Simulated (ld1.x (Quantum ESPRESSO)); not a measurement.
Pseudopotential generation for Ce: TM, PBE, scalar-relativistic.

ld1.x (Quantum ESPRESSO) 7.5 was run on this input:

```
&input
   title='Ce', zed=58., rel=1, dft='PBE', iswitch=3,
   config='[Xe] 4f1 5d1 6s2 6p0',
   nld=4, rlderiv=4.00, eminld=-5.0, emaxld=5.0, deld=0.02
 /
 &inputp
   pseudotype=2, tm=.true., lloc=3,
   nlcc=.false.,
   file_pseudopw='Ce.UPF', file_wfcaegen='ae.wfc', file_wfcncgen='nc.wfc', file_beta='beta', file_chi='chi'
 /
4
5S  1  0   2.00   0.00  1.75  1.75  0.0
5P  2  1   6.00   0.00  2.50  2.50  0.0
5D  3  2   1.00   0.00  3.70  3.70  0.0
4F  4  3   1.00   0.00  1.30  1.30  0.0
 &test
   configts(1)='4f1 5s2 5p6 5d1 6s2 6p0'
 /
```

Command:

```bash
ld1.x < Ce.in > Ce.out
```

Resulting log (shortened: banner, matrices, multipoles, cross overlaps and the repeated all-electron block are left out):

```
[... start of the log left out ...]

      Wfc   5S  rcut= 1.759  Using Troullier-Martins method

      Wfc   5P  rcut= 2.496  Using Troullier-Martins method

      Wfc   5D  rcut= 3.723  Using Troullier-Martins method

       Warning: n=2, l=0 expected 1 nodes, found 2
       Setting wfc to zero for this iteration
       (This warning will only be printed once per wavefunction)

     ------------------- End of pseudopotential generation -------------------

     Computing logarithmic derivative in   3.98815

       Warning: n=2, l=1 expected 0 nodes, found 1
       Setting wfc to zero for this iteration
       (This warning will only be printed once per wavefunction)

       Warning: n=4, l=3 expected 0 nodes, found 1
       Setting wfc to zero for this iteration
       (This warning will only be printed once per wavefunction)

       Warning: n=3, l=2 expected 0 nodes, found 1
       Setting wfc to zero for this iteration
       (This warning will only be printed once per wavefunction)

     [... 2 repeated lines left out ...]
       (This warning will only be printed once per wavefunction)

 %%%%%%%%%%%%%%%%%%%%%%%%%%%%%%%%%%%%%%%%%%%%%%%%%%%%%%%%%%%%%%%%%%%%%%%%%%%%%%
     Error in routine run_pseudo (1):
     Errors in PS-KS equation
 %%%%%%%%%%%%%%%%%%%%%%%%%%%%%%%%%%%%%%%%%%%%%%%%%%%%%%%%%%%%%%%%%%%%%%%%%%%%%%

     stopping ...
```

The run stopped because the pseudo-atom solver did not find the valence states with the expected number of nodes, which is the usual sign of a ghost state.

The run took about 1.3 s on one core of a shared server CPU.
